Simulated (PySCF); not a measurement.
Structure with atom numbers: `[SiH3:1][SiH2:2][NH:3][c:4]1[cH:5][cH:6][cH:7][cH:8][cH:9]1`. Hydrogens are named by the atom that carries them.

Computed data (PySCF 2.14): coordinates at the PBE0-D3(BJ)/def2-SVP level, shielding tensors at PBE/pcSseg-1 (GIAO). Single conformer, in vacuum, fast rotation and ring inversion assumed for equivalent nuclei, non-relativistic Hamiltonian.

Predict the 2D correlation tables (HSQC, COSY, HMBC).

Answers



HSQC (one-bond C–H):
```csv
δH,δC
7.13 (H(C6)/H(C8)),131.9 (C6/C8)
6.73 (H(C7)),120.6 (C7)
6.54 (H(C5)/H(C9)),116.9 (C5/C9)
```

COSY cross peaks (H two or three bonds apart, from the bond graph; peaks can be absent where the dihedral angle is near 90°):
```csv
δH,δH
7.13 (H(C6)/H(C8)),6.73 (H(C7))
7.13 (H(C6)/H(C8)),6.54 (H(C5)/H(C9))
5.27 (H(Si2)),3.60 (H(Si1))
```

HMBC (two and three bonds, from the bond graph):
```csv
δH,δC
7.13 (H(C6)/H(C8)),"147.7 (C4), 131.9 (C6/C8), 120.6 (C7), 116.9 (C5/C9)"
6.73 (H(C7)),"131.9 (C6/C8), 116.9 (C5/C9)"
6.54 (H(C5)/H(C9)),"147.7 (C4), 131.9 (C6/C8), 120.6 (C7), 116.9 (C5/C9)"
5.27 (H(Si2)),147.7 (C4)
```

δ = σ(ref) − σ, references computed at the same level: 1H (σ = 31.20 ppm) and 13C (σ = 180.03 ppm) against TMS.

Short H···H contacts in this conformer between protons four or more bonds apart (candidates for NOE cross peaks, intensity ∝ r⁻⁶): H(Si2)···H(C9) 2.66 Å, H(Si1)···H(C9) 2.77 Å.

OH/NH shifts are gas-phase values; hydrogen bonding in solution moves them, usually downfield. Shifts are as computed. Against solution values, carbons near 30 ppm lie about +2 ppm off and those near 130 ppm about +2 ppm. Of 1211 compounds with measured shifts, 218 miss one by over three times the rms of a fit or turn the order of signals round; such compounds aren't used in these exercises.

Timing: the PBE/pcSseg-1 NMR shielding run behind this (20 atoms in its input) took 82 s of wall time on one thread (processor not recorded).
